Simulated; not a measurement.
Reactions of C$_{3}$H$_{7}$NTe (`C=C(N)[Te]C`).

Isolated molecules relaxed with PBE0-D4/def2-TZVP; ΔE leaves out vibrations. CBS: MP2 limit from def2 TZ/QZ plus the TZ coupled-cluster correction, frozen cores. This one scheme is used for every species, atoms too. DFT in def2-TZVPP. B3LYP here is the variant with VWN-RPA as its local correlation; programs differ in this. No spin–orbit coupling; open shells (•) take unrestricted orbitals. Spin–orbit coupling would lower the free atoms: a little for C; strongly for Te. Elements past krypton have def2 core potentials. For Mg, Te outer-core shells are correlated without core-valence functions, so the limit isn't a true one: a few kJ/mol of doubt a bond, and 10 to 20 or more in all where bonds break to atoms. Each species was taken in one conformer, which may not be the lowest.

| reaction | CCSD(T)/CBS(def2) (eV) |
| --- | --- |
| `C=C(N)[Te]C` + `[CH2]1[NH][AlH]1` → `C[N]1[CH2][AlH]1` + `C=C(N)[TeH]` | 0.34 |
| `C=C(N)[Te]C` → `[CH2]` (triplet) + `C=C(N)[TeH]` | 4.65 |
| `C=C(N)[Te]C` + H–F → `C=C(F)[Te]C` + NH₃ | 0.37 |
| `C=C(N)[Te]C` + `C[N](C)[MgH]` → `[CH3][Mg][N](C)C` + `C=C(N)[TeH]` | -0.23 |
| `C=C(N)[Te]C` → 3 C• + 7 H• + N• + Te• | ? |
| `C=C(N)[Te]C` + H₂ → `C=C(N)[TeH]` + CH₄ | ? |

Fill in the missing values. (An estimate is asked.)

The calculation gave: `C=C(N)[Te]C` → 3 C• + 7 H• + N• + Te•: +45.89 eV; `C=C(N)[Te]C` + H₂ → `C=C(N)[TeH]` + CH₄: -0.57 eV.

Largest T1 diagnostic: 0.015, for `C[N]1[CH2][AlH]1`.

Wall-clock times of runs on species here (2 to 14 atoms): PBE0-D4/def2-TZVPP single point (12 runs), 0.05 to 17 s each; PBE0-D4/def2-TZVP vibrational analysis (9 runs), 0.15 s to 3.7 min each; PBE0-D4/def2-TZVP relaxation (12 runs), 0.15 s to 3 min each; CCSD(T)/def2-TZVPP single point (12 runs), 0.1 s to 14 min each. They ran on 2 to 4 threads of various AMD EPYC, Arm Neoverse and Intel Xeon processors (where recorded). Some hosts were shared, and the program was a development build.
